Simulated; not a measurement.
`CC[SiH2]SC` + `[F][AlH][PH2]` → `CC[SiH2]P` + `C[S][AlH][F]`  (redistribution)

Gas-phase electronic energies from the program, PBE0-D4/def2-TZVP geometries. CCSD(T)/CBS adds triple-zeta CCSD(T) − MP2 to the extrapolated MP2 energy (def2 sets, frozen cores). This one scheme is used for every species. DFT in def2-TZVPP. Each species was taken in one conformer, which may not be the lowest.

```tsv
level	ΔE (kJ/mol)
ωB97X-V	-20.7
PBE0	-21.6
MP2/def2-TZVPP	-20.5
CCSD/def2-TZVPP	-21.8
CCSD(T)/def2-TZVPP	-21.5
MP2/def2-QZVPP	-20.2
MP2/CBS(def2)	-20.1
CCSD/CBS(def2)	-21.4
```

Question: What does CCSD(T)/CBS give? (Estimate.)

Answer: The calculation gave: -21.1 kJ/mol. The listed levels differ from it by 0.4, -0.5, 0.6, -0.7, -0.4, 0.9, 1.0, -0.3 kJ/mol.

Largest T1 diagnostic among the species: 0.014.

CCSD(T)/CBS has its own doubt, a few kJ/mol and more with outer-core shells, so smaller differences from it don't rank the levels.

Wall-clock times of runs on species here: PBE0-D4/def2-TZVP vibrational analysis (3 runs), 34 s to 2.8 min each. They ran on 2 to 4 threads of Intel Xeon at 2.6 GHz (where recorded). Some shared hosts; development build.
